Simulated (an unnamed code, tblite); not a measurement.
Cost and result up the ladder for closo-1,2-C2B6 (C₂H₈B₆) (16 atoms). The state is a singlet with charge 0. Geometry: PBE-D4/def2-SVP.

Cartesian coordinates in Å:
```
C -1.226 0.599 -0.229
C -0.930 -0.069 1.022
B 0.943 -1.002 -0.758
B 1.513 0.399 -0.144
B -0.729 -1.045 -0.386
B 0.177 1.181 0.589
B 0.035 0.511 -1.199
B 0.551 -0.655 0.984
H -2.189 1.081 -0.434
H -1.650 -0.137 1.845
H 1.500 -1.886 -1.362
H 2.622 0.874 -0.153
H -1.575 -1.870 -0.627
H 0.094 2.234 1.171
H -0.070 1.030 -2.285
H 0.934 -1.242 1.968
```

The unnamed code on 4 threads of Intel Xeon on a shared host; xTB runs through tblite. Times are rough, summed over both states, and most runs start from the orbitals of an earlier one. PBE0-D4/def2-TZVP serves as the yardstick here, not as an exact answer. The other state is a triplet.

The xTB rows come from tblite.

xTB has no spin-polarisation term.

```json
{"level": "GFN2-xTB", "functions": "40"}
{"level": "GFN1-xTB", "functions": "48"}
{"level": "PBE-D4/def2-TZVP", "functions": "296", "wall time": "33 s"}
{"level": "r2SCAN-D4/def2-TZVP (with forces)", "functions": "296", "wall time": "53 s"}
{"level": "PBE0-D4/def2-TZVP", "functions": "296", "wall time": "56 s"}
```

Q: Estimate what each level gives for the vertical triplet (eV).

A: 
```csv
level,vertical triplet (eV),difference from PBE0-D4/def2-TZVP (eV)
GFN2-xTB,3.17,-0.38
GFN1-xTB,3.54,-0.01
PBE-D4/def2-TZVP,3.38,-0.17
r2SCAN-D4/def2-TZVP (with forces),3.40,-0.15
PBE0-D4/def2-TZVP,3.55,0.00
```
